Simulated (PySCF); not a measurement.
Species: C5H7BCl2.
Z-matrix (Å and degrees, PBE0-D3(BJ)/def2-SVP geometry), rows numbered from 1:
```
C 
C   1  1.3529
C   2  1.4674  1  119.45
C   3  1.3418  2  126.73  1   165.27
C   4  1.4890  3  124.72  2  -177.61
B   2  1.5582  1  116.31  3  -175.06
Cl  6  1.7558  2  122.38  1   144.95
Cl  6  1.7583  2  121.03  1   -31.78
H   1  1.0958  2  121.24  3     1.55
H   1  1.0925  2  121.75  3  -178.92
H   3  1.0984  2  115.24  1   -11.47
H   4  1.0955  3  119.08  2     2.34
H   5  1.1034  4  111.02  3   119.67
H   5  1.1032  4  110.99  3  -122.41
H   5  1.0999  4  111.91  3    -1.35
```

Computed with PySCF at wB97X-D/def2-SVPD, non-relativistic, on one gas-phase PBE0-D3(BJ)/def2-SVP geometry that isn't relaxed in the solvent. The solvent is an IEF-PCM continuum (cavity from Bondi-type radii × 1.2), and excitations are vertical TDDFT with non-equilibrium linear response and a frozen core. Only the electrostatic response of the medium enters.

```csv
run,E − E(gas) (kJ/mol),HOMO (eV),HOMO–LUMO gap (eV),dipole (D),lowest singlet (eV),static polarisability (au)
gas,0.00,-8.63,8.40,1.99,4.52,105.6
P,-9.60,-8.54,8.34,2.48,4.39,139.7
Q,-7.91,-8.54,8.35,2.40,4.39,133.0
```

The runs were made in chloroform and dichloromethane. Which run belongs to which solvent?

P = dichloromethane, Q = chloroform. The dielectric constants are 4.711 (chloroform), 8.93 (dichloromethane), and the energy falls further as ε rises. The optical constants n² used for the excitations are 2.09, 2.03 in the same order. In this model the ground state sees the solvent through ε alone.

How constant is the ratio of the lowering to (ε − 1)/(2ε + 1)?

```json
{"solvent": "chloroform", "(ε − 1)/(2ε + 1)": "0.356", "E − E(gas) (kJ/mol)": "-7.91", "ratio (kJ/mol)": "-22.2", "polarisation term (kJ/mol)": "-8.66"}
{"solvent": "dichloromethane", "(ε − 1)/(2ε + 1)": "0.420", "E − E(gas) (kJ/mol)": "-9.60", "ratio (kJ/mol)": "-22.8", "polarisation term (kJ/mol)": "-10.71"}
```

The ratio changes by +2.8 % in size from chloroform to dichloromethane. The polarisation term is half the interaction of the solute with the induced surface charges.

wB97X-D is run here without its empirical dispersion term; that term would change no orbital, density or response property at a fixed geometry.

Timing: 3 timed runs behind this (TDDFT wB97X-D/def2-SVPD; inputs of 15 atoms) needed 42 to 61 s of wall time each, on one thread of Arm Neoverse V1. The hosts were shared with other jobs, which can slow a run.
